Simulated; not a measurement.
All-electron atom: Lr78+ in [Ar] 3d7. Method: Dirac Kohn-Sham, PBE, spin-unpolarised, spherical densities, point nucleus; open shells are shared between the two j in proportion to 2j + 1; computed with a radial shooting solver on a logarithmic mesh with Libxc functionals.

Unscreened Slater integrals over Kohn-Sham orbitals (eV). Large and small components are both included.

\begin{tabular}{lr}
integral & value \\ \hline
F0(3d5/2,3d5/2) & 211.70 \\
F2(3d5/2,3d5/2) & 109.57 \\
F4(3d5/2,3d5/2) & 70.919 \\
F0(3d5/2,3d3/2) & 216.58 \\
F2(3d5/2,3d3/2) & 110.91 \\
G2(3d5/2,3d3/2) & 106.42 \\
G4(3d5/2,3d3/2) & 68.806 \\
F0(3d5/2,3p3/2) & 196.53 \\
F2(3d5/2,3p3/2) & 93.374 \\
G1(3d5/2,3p3/2) & 96.641 \\
G3(3d5/2,3p3/2) & 65.327 \\
F0(3d5/2,3p1/2) & 213.86 \\
G3(3d5/2,3p1/2) & 77.318 \\
F0(3d3/2,3d3/2) & 221.99 \\
F2(3d3/2,3d3/2) & 112.87 \\
F0(3d3/2,3p3/2) & 200.43 \\
F2(3d3/2,3p3/2) & 92.675 \\
G1(3d3/2,3p3/2) & 92.749 \\
G3(3d3/2,3p3/2) & 62.633 \\
F0(3d3/2,3p1/2) & 219.09 \\
G1(3d3/2,3p1/2) & 122.52 \\
F0(3p3/2,3p3/2) & 188.11 \\
F2(3p3/2,3p3/2) & 92.460 \\
F0(3p3/2,3p1/2) & 202.03 \\
G2(3p3/2,3p1/2) & 88.625 \\
F0(3p1/2,3p1/2) & 221.45 \\
\end{tabular}

Run time: the calculation behind this took 0.07 s of wall time on one thread (processor not recorded).
